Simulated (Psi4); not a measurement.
O$_{3}$W, triplet, at a GFN2-xTB geometry (such geometries of metal compounds can be far from the true shape) (the multiplicity is a formal guess) (core potentials on W), with bond 4-1 at 1.3 times its length.

Input for Psi4:
```
memory 2 GB

molecule {
0 3
W    -0.00000000   -0.00000000   -0.00000000
O     1.53904904   -0.32151783   -0.68643171
O    -0.49796156   -0.83029806    1.41628866
O    -1.35341372    1.49736066   -0.94881403
}

set {
  basis def2-sv(p)
  reference uhf
}

energy('scf')
print_variables()
```

Q: Predict the <S^2> from HF/def2-SV(P) (Psi4 1.11).

A: 2.035

Q: What is the computed nuclear repulsion energy (HF/def2-SV(P))?

A: 126.8310 Eh

Q: What total energy does HF/def2-SV(P) give?

A: -290.6448 Eh

Q: Predict the number of basis functions from HF/def2-SV(P).

A: 67

Q: Give the dipole moment at the level HF/def2-SV(P).

A: 0.02 D

These values belong to the state on which the SCF converged, which isn't shown to be the lowest.
